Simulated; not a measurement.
U V, configuration [Xe] 4f14 5d10 5f2 6s1.5 6p6 7s0.5 (fractional occupations, a model configuration).

Method: scalar-relativistic Kohn-Sham, AM05, spin-polarised, spherical densities, finite nucleus; open shells are filled with parallel spins first (spin-orbit coupling, left out, can overturn this in heavy ions); Fermi nuclear charge, rms radius 5.8571 fm; computed with a radial shooting solver on a logarithmic mesh with Libxc functionals.

Energy parts (eV):
part                       energy
total                  -760412.51
kinetic                 892786.48
electron-nucleus      -1920288.38
Hartree                 279528.63
exchange-correlation    -12439.24

Orbitals (lengths in bohr, moments of r in powers of bohr):
orbital,occ.,eigenvalue (eV),<r>
1s up,1,-115881.5,0.01366
1s down,1,-115881.4,0.01366
2s up,1,-21706.16,0.05736
2s down,1,-21706.13,0.05736
2p up,3,-18060.54,0.05341
2p down,3,-18060.50,0.05341
3s up,1,-5512.497,0.1480
3s down,1,-5512.270,0.1480
3p up,3,-4499.874,0.1522
3p down,3,-4499.640,0.1522
3d up,5,-3616.973,0.1384
3d down,5,-3616.783,0.1384
4s up,1,-1435.393,0.3205
4s down,1,-1435.207,0.3205
4p up,3,-1104.302,0.3451
4p down,3,-1104.125,0.3451
4d up,5,-769.9740,0.3581
4d down,5,-769.7800,0.3581
4f up,7,-415.4016,0.3546
4f down,7,-415.1424,0.3545
5s up,1,-352.0730,0.6670
5s down,1,-351.2976,0.6663
5p up,3,-249.3912,0.7505
5p down,3,-248.3769,0.7493
5d up,5,-140.9971,0.8796
5d down,5,-139.6583,0.8774
5f up,2,-43.2591,1.300
5f down,0,-41.6443,1.306
6s up,1,-87.5230,1.432
6s down,0.5,-85.8057,1.437
6p up,3,-60.9713,1.707
6p down,3,-59.5518,1.716
7s up,0.5,-31.7456,2.991
7s down,0,-30.8646,3.026

The highest occupied level is 7s up at -31.746 eV. The configuration is held as typed, so some empty levels lie below it. Summed over all electrons, <r^2> = 50.54 bohr^2, which gives a Langevin (diamagnetic) susceptibility term of -40 x 10^-6 cm^3/mol. The spin density at the nucleus is 916.4 e/bohr^3 (1s 2.5, 2s -0.1, 3s -3.7, 4s 3.0, 5s -18.8, 6s 759.1, 7s 174.5).

The calculation behind this took 0.36 s (wall time) on one thread (processor not recorded).
